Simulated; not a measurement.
Input (SVWN5/def2-TZVP):

Input:
```yaml
crystal:
  periodic: [false, false, false]
  atoms:
    - {symbol: Mn, position_ang: [-0.00000000, -0.00000000, -0.91190951]}
    - {symbol: Cl, position_ang: [0.00000000, 0.00000000, 1.34104340]}
basis:
  gaussian:
    orbitals: def2-TZVP
hamiltonian:
  xc: {name: SVWN5}
magnetization: {spin_polarized: true, initial_magnetization: 6}
relax: {f_tol: 0.003, max_steps: 100}
```

Output:

```
Functional definition: SVWN5
integrals: 0.02 GiB planned
698 factors; their error is unknown
mean field: 0.21 GiB planned
mean field evaluation 1: about -43716.1908 eV, gradient 9.0e1 eV
mean field evaluation 2: about -43374.3703 eV, gradient 2.5e2 eV
mean field evaluation 4: about -43737.1675 eV, gradient 2.2e1 eV
mean field evaluation 8: about -43739.8983 eV, gradient 1.1e-1 eV
mean field evaluation 16: about -43739.8956 eV, gradient 2.8e-5 eV
mean field -43739.89562607 eV, -1607.4115162920 hartree, gradient 2.8e-5 eV, S^2 12.003243; 0 other end points of the search recorded, 0 dependent functions left out
the calculation of the forces begins
reference -43739.89565893 eV, -1607.4115174996 hartree; 24, 18 occupied and 58, 64 virtual orbitals, 698 factors
relax step   1: F+E_penalty+E_count = -43739.89562607 eV  Δ(F+E_penalty+E_count) = +0.000e0 eV  max|allowed force component| = 7.734e-1 eV/Å  Δτ_max = 0.0000 Å  (28 SCF iters, accepted)
these checks for a lower state are left out or cut short: starts, cluster_reference, orbital_swaps, neighbouring_geometries, increment
integrals: 0.02 GiB planned
698 factors; their error is unknown
mean field: 0.21 GiB planned
mean field -43739.92234367 eV, -1607.4124981455 hartree, gradient 3.0e-5 eV, S^2 12.003247; 0 other end points of the search recorded, 0 dependent functions left out
the calculation of the forces begins
reference -43739.92237628 eV, -1607.4124993441 hartree; 24, 18 occupied and 58, 64 virtual orbitals, 698 factors
relax step   2: F+E_penalty+E_count = -43739.92234367 eV  Δ(F+E_penalty+E_count) = -2.672e-2 eV  max|allowed force component| = 2.696e-1 eV/Å  Δτ_max = 0.0252 Å  (26 SCF iters, accepted)
these checks for a lower state are left out or cut short: starts, cluster_reference, orbital_swaps, neighbouring_geometries, increment
integrals: 0.02 GiB planned
698 factors; their error is unknown
mean field: 0.21 GiB planned
mean field -43739.92544449 eV, -1607.4126120988 hartree, gradient 2.7e-5 eV, S^2 12.003250; 0 other end points of the search recorded, 0 dependent functions left out
the calculation of the forces begins
reference -43739.92547698 eV, -1607.4126132926 hartree; 24, 18 occupied and 58, 64 virtual orbitals, 698 factors
relax step   3: F+E_penalty+E_count = -43739.92544449 eV  Δ(F+E_penalty+E_count) = -3.101e-3 eV  max|allowed force component| = 2.945e-2 eV/Å  Δτ_max = 0.0126 Å  (25 SCF iters, accepted)
these checks for a lower state are left out or cut short: starts, cluster_reference, orbital_swaps, neighbouring_geometries, increment
integrals: 0.02 GiB planned
698 factors; their error is unknown
mean field: 0.21 GiB planned
mean field evaluation 32: about -43739.9255 eV, gradient 6.6e-2 eV
mean field -43739.92547829 eV, -1607.4126133409 hartree, gradient 3.3e-5 eV, S^2 12.003250; 0 other end points of the search recorded, 0 dependent functions left out
the calculation of the forces begins
reference -43739.92551079 eV, -1607.4126145353 hartree; 24, 18 occupied and 58, 64 virtual orbitals, 698 factors
relax step   4: F+E_penalty+E_count = -43739.92547829 eV  Δ(F+E_penalty+E_count) = -3.380e-5 eV  max|allowed force component| = 4.855e-3 eV/Å  Δτ_max = 0.0014 Å  (21 SCF iters, accepted)
these checks for a lower state are left out or cut short: starts, cluster_reference, orbital_swaps, neighbouring_geometries, increment
integrals: 0.02 GiB planned
698 factors; their error is unknown
mean field: 0.21 GiB planned
mean field -43739.92547924 eV, -1607.4126133758 hartree, gradient 2.2e-5 eV, S^2 12.003250; 0 other end points of the search recorded, 0 dependent functions left out
the calculation of the forces begins
reference -43739.92551174 eV, -1607.4126145701 hartree; 24, 18 occupied and 58, 64 virtual orbitals, 698 factors
relax step   5: F+E_penalty+E_count = -43739.92547924 eV  Δ(F+E_penalty+E_count) = -9.485e-7 eV  max|allowed force component| = 5.356e-6 eV/Å  Δτ_max = 0.0002 Å  (19 SCF iters, accepted)
integrals: 0.02 GiB planned
698 factors; their error is unknown
mean field: 0.21 GiB planned
mean field -43739.92547924 eV, -1607.4126133758 hartree, gradient 2.2e-5 eV, S^2 12.003250; 1 other end points of the search recorded, 0 dependent functions left out
the calculation of the forces begins
reference -43739.92551174 eV, -1607.4126145701 hartree; 24, 18 occupied and 58, 64 virtual orbitals, 698 factors
Total energy: -43739.92551174 eV, -1607.4126145701 hartree
Atom 0 at    -0.000000    -0.000000    -0.875315 Å, force    -0.000000    -0.000000     0.000005 eV/Å
Atom 1 at     0.000000     0.000000     1.304449 Å, force     0.000000     0.000000    -0.000005 eV/Å
Dipole moment:    -0.000000    -0.000000    -0.468888 e Å
```
